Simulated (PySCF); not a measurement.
Several orderings of computed values.

All species are isolated and taken at one optimised geometry, non-relativistic unless stated. Electronic properties by PySCF.

Dipoles, sizes and rotational constants follow the conformer. The torsions of the flexible species, by atom-mapped SMILES:
- `[CH2:1]=[CH:2][c:3]1[n:4][n:5][s:6][c:7]1[CH:8]=[CH2:9]`: C1–C2–C3–N4 0°, S6–C7–C8–C9 0°
- `[CH2:1]=[C:2]([F:3])/[C:4]([F:5])=[CH:6]\[C:7]#[N:8]`: C1–C2–C4–F5 0°
- `[CH2:1]=[C:2]([CH3:3])[Si@:4]([CH3:5])([OH:6])[SH:7]`: C1–C2–Si4–C5 109°, H–O6–Si4–C2 -56°, H–S7–Si4–C2 172°
- `[CH3:1][O:2][C:3](=[O:4])[c:5]1[cH:6][cH:7][n:8][n:9][n:10]1`: C1–O2–C3–O4 0°, O2–C3–C5–C6 180°

(1) Rank by lowest triplet excitation (Tamm–Dancoff), highest first (TDA CAM-B3LYP/def2-SVPD at GFN2-xTB geometries).
A. `Fc1cccnc1F`
B. `C=C(F)/C(F)=C\C#N`
C. `c1c(nc(cc1)F)F`
D. `C=CC1=C(C=C)SN=N1`

(2) Rank by dipole moment, lowest first (CAM-B3LYP/def2-SVPD at GFN2-xTB geometries).
A. `Fc1cccc(F)n1`
B. `C=C(F)/C(F)=C\C#N`
C. `COC(=O)c1ccnnn1`
D. `C=C(C)[Si@](C)(O)S`

(3) By how much do the two ends of that ranking differ?

(4) Rank by electronic spatial extent ⟨r²⟩ about the centre of nuclear charge, lowest first (CAM-B3LYP/def2-SVPD at GFN2-xTB geometries).
A. `COC(=O)c1ccnnn1`
B. `C=Cc1nnsc1C=C`
C. `C=C(F)/C(F)=C\C#N`
D. `Fc1cccc(F)n1`
E. `C=C(C)[Si@](C)(O)S`
F. `FC1=CC=CN=C1F`

(5) By how much do the two ends of that ranking differ?

(6) Rank by lowest singlet excitation, highest first (TDDFT CAM-B3LYP/def2-SVPD at GFN2-xTB geometries).
A. `COC(=O)c1ccnnn1`
B. `Fc1cccnc1F`
C. `C=C(F)/C(F)=C\C#N`
D. `C=C(C)[Si@](C)(O)S`
E. `C=Cc1nnsc1C=C`

(7) Rank by smallest rotational constant, lowest first (GFN2-xTB).
A. `COC(=O)c1ccnnn1`
B. `C=CC1=C(C=C)SN=N1`
C. `C=C(F)/C(F)=C\C#N`
D. `Fc1cccc(F)n1`

(8) Rank by HOMO–LUMO gap, lowest first (CAM-B3LYP/def2-SVPD at GFN2-xTB geometries).
A. `C=CC1=C(C=C)SN=N1`
B. `C=C(F)/C(F)=C\C#N`
C. `Fc1cccnc1F`
D. `C(c1ccnnn1)(OC)=O`
E. `C=C(C)[Si@](C)(O)S`

(9) Give the two extremes of that set in kcal/mol.

## Answers

(1) C (4.33 eV), A (4.22 eV), B (2.86 eV), D (2.63 eV).

(2) D (1.13 D), C (3.28 D), A (3.99 D), B (4.25 D).

(3) By 3.12 D, between `C=C(F)/C(F)=C\C#N` and `C=C(C)[Si@](C)(O)S`.

(4) F (788 bohr²), D (832 bohr²), C (939 bohr²), E (1220 bohr²), B (1384 bohr²), A (1507 bohr²).

(5) By 719 bohr², between `COC(=O)c1ccnnn1` and `Fc1cccnc1F`.

(6) D (6.20 eV), B (5.45 eV), C (5.22 eV), E (3.81 eV), A (3.35 eV).

(7) A (0.714 GHz), B (0.803 GHz), C (1.125 GHz), D (1.265 GHz).

(8) A (6.75 eV), D (7.14 eV), B (7.55 eV), C (8.78 eV), E (9.27 eV).

(9) `C=Cc1nnsc1C=C`: 156 kcal/mol; `C=C(C)[Si@](C)(O)S`: 214 kcal/mol.

Timing: 6 timed runs behind this (TDDFT CAM-B3LYP/def2-SVPD; inputs of 11 to 17 atoms) took 25 s to 1.9 min of wall time each (median 52 s), on one thread of Arm Neoverse N1 or Arm Neoverse V2 (where recorded). Some hosts were shared with other jobs, which can slow a run.
